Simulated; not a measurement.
Reactions of C2H7ClSi2, SMILES `C=C(Cl)[SiH2][SiH3]`.

Calculated with an electronic-structure code (gas phase, PBE0-D4/def2-TZVP geometries, no zero-point term in ΔE). CCSD(T)/CBS adds triple-zeta CCSD(T) − MP2 to the extrapolated MP2 energy (def2 sets, frozen cores). This one scheme is used for every species. Functionals use def2-TZVPP. One conformer a species, not always the lowest. Close contacts that the SMILES don't draw, and that count in the energies: H···Si 1.62 Å in `C[Si]1(Cl)C[SiH2]1`; Al···Cl 2.59 Å in `C=C(Cl)[SiH2][AlH2]`.

```
                                                                 reaction  r2SCAN-D4 (kcal/mol)  B2PLYP (kcal/mol)  CCSD(T)/CBS(def2) (kcal/mol)
              `C=C(Cl)[SiH2][SiH3]` + `NCF` → `FCN[SiH2][SiH3]` + `C=CCl`                  -7.6               -8.2                          -7.5
                             `C=C(Cl)[SiH2][SiH3]` → `C[Si]1(Cl)C[SiH2]1`                 -35.7              -31.8                         -33.5
          `C=C(Cl)[SiH2][SiH3]` + `[AlH3]` → `C=C(Cl)[SiH2][AlH2]` + SiH₄                  -5.3               -3.8                          -4.4
              `C=C(Cl)[SiH2][SiH3]` + `NS` → `N[SiH2][SiH3]` + `C=C(S)Cl`                 -22.8              -22.7                         -22.2
`C=C(Cl)[SiH2][SiH3]` + `O[SiH2]SS` → `O[SiH2]S[SiH2][SiH3]` + `C=C(S)Cl`                 -13.7              -12.6                         -13.0
                              `C=C(Cl)[SiH2][SiH3]` → `Cl[SiH2][SiH]1CC1`                 -30.5              -27.1                         -28.1
```

Largest T1 diagnostic: 0.013, for `C[Si]1(Cl)C[SiH2]1`.

Wall times of runs on species here (4 to 13 atoms): PBE0-D4/def2-TZVPP single point (14 runs), 0.35 to 7.5 s each on 2 to 4 threads; CCSD(T)/def2-TZVPP single point (14 runs), 0.85 s to 16 min each on 2 to 4 threads, plus one NVIDIA H100 GPU for one of the runs. They ran on various AMD EPYC, Arm Neoverse and Intel Xeon processors (where recorded). Some hosts and some GPUs were shared with other jobs. The program was a development build.
